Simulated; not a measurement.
The numbers below are computed, except where a source is named.
Problem. Coherent X-ray form factor from a spherical all-electron density. Level of theory: scalar-relativistic Kohn-Sham, PW91, spin-unpolarised, spherical densities, point nucleus (a radial shooting solver on a logarithmic mesh with Libxc functionals).

| sin(theta)/lambda (1/angstrom) | f0 (electrons) |
|---|---|
| 0.05 | 99.154 |
| 0.1 | 96.741 |
| 0.15 | 93.089 |
| 0.2 | 88.636 |
| 0.25 | 83.812 |
| 0.3 | 78.965 |
| 0.4 | 70.024 |
| 0.5 | 62.555 |
| 0.6 | 56.452 |
| 0.8 | 47.179 |
| 1 | 40.460 |
| 1.25 | 34.184 |
| 1.5 | 29.186 |
| 2 | 21.383 |

The species is in the configuration that NIST lists as its ground one. Which atom or ion scatters so?

Solution. The lawrencium ion Lr3+, [Rn] 5f14. Extrapolating in s^2 from the first two rows gives f0(0) = 100.0, near the electron count 100; among species with that count, the fall with angle is slower the higher Z, and the table is that of Z = 103; from so few rows the species is fixed only to a neighbour or two.

Cost: the run behind this needed 0.22 s of wall time on one thread (processor not recorded).
